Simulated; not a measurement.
Reactions of `F[CH](F)[AlH2]`.

Isolated molecules relaxed with PBE0-D4/def2-TZVP; ΔE leaves out vibrations. CCSD(T)/CBS adds triple-zeta CCSD(T) − MP2 to the extrapolated MP2 energy (def2 sets, frozen cores). This one scheme is used for every species. DFT in def2-TZVPP. B3LYP here is the variant with VWN-RPA as its local correlation; programs differ in this. For Ge outer-core shells are correlated without core-valence functions, which leaves a few kJ/mol of doubt a bond. Scalar relativity is left out up to krypton. One conformer a species, not always the lowest. Close contacts that the SMILES don't draw, and that count in the energies: Al···F 1.96 Å in `F[CH](F)[AlH2]`; Al···F 2.01 Å in `CB(F)[NH][AlH2]`.

```csv
reaction,B2PLYP (kcal/mol),B3LYP-D4 (kcal/mol),CCSD/CBS(def2) (kcal/mol),HF/CBS(def2) (kcal/mol),CCSD(T)/CBS(def2) (kcal/mol)
`F[CH](F)[AlH2]` + `F[SiH](F)[GeH3]` → `F[SiH]([AlH2])[GeH3]` + trifluoromethane,34.0,32.7,33.7,30.5,34.2
`F[CH](F)[AlH2]` + `OC(F)F` → `FC(F)OC(F)F` + `[AlH3]`,5.0,5.0,4.6,-2.5,5.5
`F[CH](F)[AlH2]` + `C[SiH2]BN` → `C[SiH2][B](N)[AlH2]` + difluoromethane,0.6,-0.1,-1.0,-2.2,-0.5
`F[CH](F)[AlH2]` → `F[CH2][AlH][F]`,-59.1,-58.1,-60.8,-60.9,-59.6
`F[CH](F)[AlH2]` + `CB(N)F` → `CB(F)[NH][AlH2]` + difluoromethane,-29.3,-28.3,-31.2,-32.8,-30.6
`F[CH](F)[AlH2]` + CH₃OH → `COC(F)F` + `[AlH3]`,-5.1,-4.9,-5.1,-12.2,-4.2
`F[CH](F)[AlH2]` + `C=C(N)[SiH3]` → `C=C([SiH3])[NH][AlH2]` + difluoromethane,-31.9,-32.0,-32.8,-35.3,-32.1
```

Largest T1 diagnostic: 0.014, for `F[CH](F)[AlH2]`.

Wall-clock times of runs on species here (4 to 14 atoms): PBE0-D4/def2-TZVPP single point (17 runs), 0.35 to 4.5 s each on 2 to 4 threads; PBE0-D4/def2-TZVP vibrational analysis (15 runs), 6 s to 3.2 min each on 2 to 4 threads, plus one NVIDIA H100 GPU for one of the runs. They ran on various AMD EPYC, Arm Neoverse and Intel Xeon processors (where recorded). Some hosts and some GPUs were shared with other jobs. The program was a development build.
